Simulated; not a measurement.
A nudged elastic band was laid between two geometries of BGaH$_{5}$S (8 atoms, charge 1, multiplicity 1).

The calculation used an electronic-structure code, RKS B3LYP-D4/def2-SVP.

| Item | Value |
| --- | --- |
| movable images | 7 |
| climbing image | yes |
| spring | 5.0 eV/Å² |
| optimiser | quadratic models (default) |
| start path | through a guess of the saddle point |
| force threshold | 0.05 eV/Å |
| iteration limit | 50 |
| end points | relaxed |

First end point:

```xyz
8
Properties=species:S:1:pos:R:3
B 0.265 -1.778 0.509
Ga 1.002 0.157 0.239
S -0.744 1.402 -1.162
H 0.492 -2.605 -0.330
H -0.391 -2.018 1.485
H 2.038 1.304 0.367
H -1.912 0.961 -0.627
H -0.750 2.577 -0.482
```

Last end point:

```xyz
8
Properties=species:S:1:pos:R:3
B 0.256 -1.769 0.533
Ga 0.984 0.174 0.306
S -1.053 1.653 -0.165
H 0.209 -2.488 -0.427
H -0.122 -2.122 1.617
H 2.068 1.284 0.291
H -0.539 2.400 -1.176
H -1.802 0.867 -0.980
```

(1) Which bonds break or form, and what moves?

(2) Give the energies along the band, and the barrier.

(3) What is the geometry of the highest image?

(4) What are the harmonic wavenumbers there?

The band took 28 iterations and roughly 13 core-minutes.

## Answers

(1) No bond is made or broken. The dihedral B1–Ga2–S3–H7 goes from 40 to -136°. The two ends are copies of one structure, up to a mirror image or an exchange of like atoms.

(2) The forces met the threshold. The highest image is number 5 of 0 to 8, 6.1 kJ/mol above the ends, which have the same energy within 2 meV. A vibrational analysis at the climbing image gives one clearly imaginary mode, 102i cm⁻¹: a first-order saddle point. Limits of this set-up: the dipole of an ion depends on the origin.

```json
{"image": "0", "path coordinate (Å)": "0.00", "energy (kJ/mol)": "0.0", "dihedral B1–Ga2–S3–H7 (°)": "40"}
{"image": "1", "path coordinate (Å)": "0.47", "energy (kJ/mol)": "0.6", "dihedral B1–Ga2–S3–H7 (°)": "23"}
{"image": "2", "path coordinate (Å)": "0.95", "energy (kJ/mol)": "2.1", "dihedral B1–Ga2–S3–H7 (°)": "6"}
{"image": "3", "path coordinate (Å)": "1.42", "energy (kJ/mol)": "4.0", "dihedral B1–Ga2–S3–H7 (°)": "-12"}
{"image": "4", "path coordinate (Å)": "1.89", "energy (kJ/mol)": "5.5", "dihedral B1–Ga2–S3–H7 (°)": "-30"}
{"image": "5", "path coordinate (Å)": "2.36", "energy (kJ/mol)": "6.1", "dihedral B1–Ga2–S3–H7 (°)": "-49"}
{"image": "6", "path coordinate (Å)": "3.11", "energy (kJ/mol)": "4.4", "dihedral B1–Ga2–S3–H7 (°)": "-79"}
{"image": "7", "path coordinate (Å)": "3.85", "energy (kJ/mol)": "1.4", "dihedral B1–Ga2–S3–H7 (°)": "-108"}
{"image": "8", "path coordinate (Å)": "4.60", "energy (kJ/mol)": "0.0", "dihedral B1–Ga2–S3–H7 (°)": "-136"}
```

(3) 
```xyz
8
Properties=species:S:1:pos:R:3:forces:R:3
B 0.253 -1.639 0.314 0.00 0.00 0.00
Ga 1.073 0.265 0.534 0.00 0.00 0.00
S -0.709 1.843 -0.556 0.00 0.00 0.00
H 0.488 -2.260 -0.685 0.00 0.00 0.00
H -0.480 -2.058 1.168 0.00 0.00 0.00
H 2.104 1.342 0.951 0.00 0.00 0.00
H -0.894 1.182 -1.729 0.00 0.00 0.00
H -1.834 1.325 0.003 0.00 0.00 0.00
```

(4) 102i, 84, 171, 197, 359, 464, 509, 520, 599, 632, 859, 1105, 1169, 2048, 2608, 2637, 2657, 2736 cm⁻¹.

The run took 13 min on 1 thread of Arm Neoverse V1 (shared host), peak memory 0.19 GiB.
